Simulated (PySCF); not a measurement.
Mean polarisability (bohr³) of eight molecules of H, C, N, O, S and their like: PBE beside ωB97X, computed with PySCF for isolated molecules in the bases named; differences from unrounded values. The eight are the first of their class met in an unordered collection, after screening for sound electronic states; none was chosen by its value. Each molecule has one DFT geometry for both levels.

```
molecule                                                  basis  ωB97X   PBE  difference
---------------------------------------------------  ----------  -----  ----  ----------
thiourea (CH4N2S), SMILES S=C(N)N                    def2-TZVPD   57.0  60.6         3.6
diphosphane (H4P2), SMILES PP                        def2-TZVPD   58.5   [?]         [?]
but-3-ene-1-selenol (C4H8Se), SMILES C([SeH])CC=C     def2-TZVP   76.8  80.0         3.2
C4H9NO, SMILES CO/C=C/CN                              def2-TZVP   62.6   [?]         [?]
cyclopropanecarbaldehyde (C4H6O), SMILES C1(CC1)C=O   def2-TZVP   48.1  50.5         2.4
C₄H₆OSe, SMILES [SeH][C@@H]1C(CC1)=O                  def2-TZVP   72.0  75.9         3.9
Se(OMe)(SeH) (CH₄OSe₂), SMILES CO[Se][SeH]            def2-TZVP   68.5  71.9         3.4
2-methoxybut-1-en-3-yne (C₅H₆O), SMILES C#CC(=C)OC    def2-TZVP   64.4   [?]         [?]
```

### Question
Some entries are withheld; supply them. (Estimate from the structure and the level; the computed values follow.)

### Answer

- 2-methoxybut-1-en-3-yne (C₅H₆O), SMILES C#CC(=C)OC, PBE: 67.0
- 2-methoxybut-1-en-3-yne (C₅H₆O), SMILES C#CC(=C)OC, difference: 2.6
- C4H9NO, SMILES CO/C=C/CN, PBE: 66.6
- C4H9NO, SMILES CO/C=C/CN, difference: 4.0
- diphosphane (H4P2), SMILES PP, PBE: 60.1
- diphosphane (H4P2), SMILES PP, difference: 1.6

PBE lies below ωB97X in 0 and above it in 8 of the eight; the mean signed difference is 3.1 and the largest 4.0 bohr³.
